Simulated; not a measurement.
Reactions of C3H5F, SMILES `CC=CF`.

Computed with an electronic-structure code on PBE0-D4/def2-TZVP structures; ΔE is electronic, products minus reactants. CCSD(T)/CBS adds triple-zeta CCSD(T) − MP2 to the extrapolated MP2 energy (def2 sets, frozen cores). This one scheme is used for every species, atoms too. Double bonds are as drawn, so ΔE can hold a change between cis and trans. Functionals use def2-TZVPP. No spin–orbit coupling; open shells (•) take unrestricted orbitals. Spin–orbit coupling would lower the free atoms: a little for C, F. def2 core potentials past Kr. Bonds to Ge, K, Sn are less sure, by a few kJ/mol each and by 10 to 20 or more in all where they break to atoms, as the def2 sets lack core-valence functions. Scalar relativity is left out up to krypton. One conformer a species, not always the lowest.

```tsv
reaction	CCSD/CBS(def2) (eV)	r2SCAN-D4 (eV)	CCSD(T)/CBS(def2) (eV)
`C/C=C\F` + GeH₄ → `F/C=[CH]/[GeH3]` + CH₄	-0.32	-0.31	-0.34
`C/C=C\F` + `[SH][K]` → `C[S][K]` + `C=CF`	0.55	0.55	0.53
`C/C=C\F` + NH₃ → `C/C=C/N` + H–F	-0.24	-0.18	-0.25
`C/C=C\F` + `[OH][Sn][Cl]` → `C[O][Sn][Cl]` + `C=CF`	0.58	0.56	0.57
`C/C=C\F` → `C=CF` + `[CH2]` (triplet)	4.50	4.40	4.61
`C/C=C\F` → 3 C• + F• + 5 H•	37.13	37.87	37.68
`C/C=C\F` + H–F → `F/C=C/F` + CH₄	0.71	0.55	0.72
`C/C=C\F` + `[AlH2][SH]` → `C/C=C\[S][AlH2]` + H–F	-0.24	-0.23	-0.33
```

Largest T1 diagnostic: 0.017, for `C[O][Sn][Cl]`.

Wall times of runs on species here (2 to 12 atoms): PBE0-D4/def2-TZVPP single point (16 runs), 0.15 to 4 s each; PBE0-D4/def2-TZVP vibrational analysis (13 runs), 1.2 s to 2.4 min each. They ran on 2 to 4 threads of various AMD EPYC, Arm Neoverse and Intel Xeon processors (where recorded). Some hosts were shared, and the program was a development build.
